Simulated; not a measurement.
A nudged elastic band was laid between two geometries of Cl3HSi + H4OSi (11 atoms, charge 0, multiplicity 1).

These are results of RKS PBE0-D4/6-31G*, not measurements.

```
movable images  : 7
climbing image  : yes
spring          : 5.0 eV/Å²
optimiser       : quadratic models (default)
start path      : through a guess of the saddle point
force threshold : 0.03 eV/Å
iteration limit : 60
end points      : relaxed
```

Initial state:

```xyz
11
Properties=species:S:1:pos:R:3
Si 0.525 0.176 -0.227
H 0.471 0.087 1.238
Cl 2.472 0.578 -0.736
Cl -0.638 1.688 -0.947
Cl 0.019 -1.598 -1.112
O -2.131 -0.422 1.070
Si -3.459 -0.948 0.196
H -3.490 -2.434 0.076
H -4.729 -0.512 0.846
H -3.334 -0.330 -1.143
H -2.098 -0.717 1.988
```

Final state:

```xyz
11
Properties=species:S:1:pos:R:3
Si -0.213 -0.269 -0.769
H -0.734 1.194 2.857
Cl 1.430 -0.848 0.277
Cl -0.203 1.758 -0.972
Cl -0.168 -1.114 -2.626
O -1.530 -0.737 0.029
Si -3.141 -1.173 -0.003
H -3.243 -2.620 -0.315
H -3.695 -0.892 1.343
H -3.853 -0.376 -1.035
H -1.042 0.645 2.460
```

**Question.** Which bonds break or form, and what moves?

**Answer.** Bonds broken: Si1–H2, O6–H11. Bonds formed: Si1–O6, H2–H11. Cl3HSi + H4OSi becomes Cl3H3OSi2 + H2.

**Question.** Give the energies along the band, and the barrier.

**Answer.** The forces met the threshold. The highest image is number 3 of 0 to 8, 1.46 eV above the first end and 2.41 eV above the last; the last end lies 0.95 eV below the first. A structure lower than the first end lies on the path between it and the top, so the climb from that side starts below the end, which may itself be a saddle point or a shallow side well. Neighbouring images differ by up to 1.8 eV, so the band resolves the path poorly. A vibrational analysis at the climbing image gives one clearly imaginary mode, 1454i cm⁻¹: a first-order saddle point. The orbitals stay closed-shell, which can raise the energy where a bond breaks towards radicals; this wasn't checked here.

```tsv
image	path coordinate (Å)	energy (eV)	Si1–H2 (Å)	O6–H11 (Å)	Si1–O6 (Å)
0	0.00	0.00	1.47	0.96	3.02
1	1.63	-0.02	1.47	0.96	2.99
2	3.26	0.33	1.47	0.96	2.48
3	4.89	1.46	1.68	1.17	1.79
4	5.76	-0.34	2.40	1.86	1.63
5	6.63	-0.90	3.20	2.45	1.61
6	7.51	-0.95	3.86	2.84	1.61
7	8.38	-0.95	4.18	2.83	1.61
8	9.25	-0.95	3.94	2.84	1.61
```

**Question.** What is the geometry of the highest image?

**Answer.** 
```xyz
11
Properties=species:S:1:pos:R:3:forces:R:3
Si -0.173 0.082 -0.130 0.00 0.00 0.00
H -0.264 0.788 1.393 0.00 0.00 0.00
Cl 1.599 -0.804 0.433 0.00 0.00 0.00
Cl -0.070 1.966 -0.957 0.00 0.00 0.00
Cl -0.573 -1.036 -1.877 0.00 0.00 0.00
O -1.713 -0.440 0.608 -0.01 0.01 -0.01
Si -3.205 -1.182 0.154 0.00 0.00 0.00
H -2.948 -2.600 -0.170 0.00 0.00 0.00
H -4.035 -1.043 1.373 0.00 0.00 0.00
H -3.780 -0.430 -0.981 0.00 -0.01 0.00
H -1.230 0.266 1.401 0.01 0.00 0.01
```

The band took 39 iterations and about 50 core-minutes.

Time of the run: 13 min on 4 threads of Arm Neoverse V1 (shared host), peak memory 0.35 GiB.
